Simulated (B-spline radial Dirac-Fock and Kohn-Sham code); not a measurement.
## Form factor and incoherent scattering function of Es⁹⁴⁺

System: the Es⁹⁴⁺ ion, [He] 2s2 2p1.

The run's input, task.json:

```json
{"items": [{
  "Z": 99,
  "q": 94,
  "cfg": [[1, 0, 2], [2, 0, 2], [2, 1, 1]],
  "A": 252,
  "rrms": 5.8505,
  "do": ["scatter"],
  "s": [0.0, 0.08, 0.1, 0.12, 0.15, 0.19, 0.23, 0.29, 0.35, 0.44, 0.55, 0.68, 0.84, 1.04, 1.29, 1.61, 1.99, 2.48, 3.07, 3.81, 4.73, 5.88, 7.3],
  "pz": [0, 0.1, 0.15, 0.21, 0.31, 0.45, 0.66, 0.96, 1.4, 2.0, 3.0, 4.3, 6.3, 9.2, 13.0, 19.0, 28.0, 41.0, 60.0, 88.0, 130.0],
  "hv_scatter": [1000, 8047.8, 17479.3, 20000, 30000, 50000, 500000, 1000000]
}]}
```

Command: `python xray_run.py task.json out`

Calculated with a radial finite-basis atomic code, using Dirac-Fock densities. f₀ is the Fourier transform of the spherical electron density, S the Waller-Hartree incoherent function, and s = sin θ/λ.

| s (Å⁻¹) | f₀ | S |
| --- | --- | --- |
| 0 | 5.000 | 0.000 |
| 0.08 | 5.000 | 0.001 |
| 0.1 | 4.999 | 0.001 |
| 0.12 | 4.999 | 0.002 |
| 0.15 | 4.999 | 0.002 |
| 0.19 | 4.998 | 0.004 |
| 0.23 | 4.997 | 0.006 |
| 0.29 | 4.995 | 0.009 |
| 0.35 | 4.992 | 0.013 |
| 0.44 | 4.987 | 0.021 |
| 0.55 | 4.980 | 0.032 |
| 0.68 | 4.970 | 0.050 |
| 0.84 | 4.955 | 0.075 |
| 1.04 | 4.931 | 0.115 |
| 1.29 | 4.894 | 0.174 |
| 1.61 | 4.837 | 0.267 |
| 1.99 | 4.754 | 0.398 |
| 2.48 | 4.627 | 0.596 |
| 3.07 | 4.448 | 0.863 |
| 3.81 | 4.193 | 1.223 |
| 4.73 | 3.849 | 1.671 |
| 5.88 | 3.411 | 2.176 |
| 7.3 | 2.911 | 2.669 |

f₀ starts at the number of electrons, 5. The sum of ⟨r²⟩ over the electrons is 0.008783 bohr².
